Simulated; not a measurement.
Removal energies from the rutherfordium ion Rf9+, [Rn] 5f9, by Delta-SCF beside the eigenvalue of the level emptied. Calculated with a radial shooting solver on a logarithmic mesh with Libxc functionals: scalar-relativistic Kohn-Sham, r2SCAN, spin-polarised, spherical densities, finite nucleus; meta-GGA in the generalised Kohn-Sham scheme; Fermi nuclear charge, rms radius of each element as measured or else 0.836 A^(1/3) + 0.57 fm. Open shells are filled with parallel spins first.

removed from         final configuration  Delta-SCF (eV)  -eigenvalue (eV)
6p                          [Hg] 5f9 6p5          167.81            159.76
5f                              [Rn] 5f8          171.18            159.70
6s            [Xe] 4f14 5d10 5f9 6s1 6p6          222.16            213.07
5d             [Xe] 4f14 5d9 5f9 6s2 6p6          333.77            321.22

Time and hardware: 5 timed runs behind this needed 0.37 to 0.4 s of wall time each (median 0.39 s), on one thread (processor not recorded).
